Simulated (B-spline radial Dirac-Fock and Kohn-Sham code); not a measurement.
Auger decay of the 4d3/2 hole in Md⁷⁺

System: the Md⁷⁺ ion in the configuration [Rn] 5f8.

The run's input, task.json:

```json
{"items": [{
  "Z": 101,
  "q": 7,
  "cfg": [[1, 0, 2], [2, 0, 2], [2, 1, 6], [3, 0, 2], [3, 1, 6], [3, 2, 10], [4, 0, 2], [4, 1, 6], [4, 2, 10], [4, 3, 14], [5, 0, 2], [5, 1, 6], [5, 2, 10], [5, 3, 8], [6, 0, 2], [6, 1, 6]],
  "A": 258,
  "rrms": 5.8921,
  "do": ["binding", "quiet", "decay"],
  "holes": ["K", "L1", "L2", "L3", "M1", "M2", "M3", "M4", "M5", "N1", "N2", "N3", "N4", "N5", "N6", "N7"]
}]}
```

Run with: `python xray_run.py task.json out`

The computed values come from a B-spline atomic structure program: independent-particle rates on relativistic LDA orbitals of the hole state (multipoles up to L = 3, Coulomb Auger matrix elements, transition energies from Dirac-Fock). Kinetic energies are configuration averages from the vacuum level; the two-hole energies are estimated from single-hole states.

```
transition  kinetic energy (eV)  width (meV)  share (%)
   N4-N6O3                51.91          898       16.5
   N4-N6O4                183.7          912       16.7
   N4-N6O5                199.8          954       17.5
   N4-N7O4                202.4          955       17.5
   N4-N6P1                297.5          201        3.7
   N4-N6P2                330.3          168        3.1
   N4-N6P3                354.5          169        3.1
   N4-O3O4                521.9          130        2.4
   N4-O4O5                668.1          172        3.1
   N4-O4O7                816.7         90.7        1.7
```

Coster-Kronig rates are the weakest part of this model and often come out 1.5 to 2.5 times too large. The listed channels hold 85 % of the non-radiative rate. Summed by principal shells, of 5.46 eV in all: NNO 72.7 %, NOO 15.4 %, NNP 10.5 %, NOP 1.4 %.
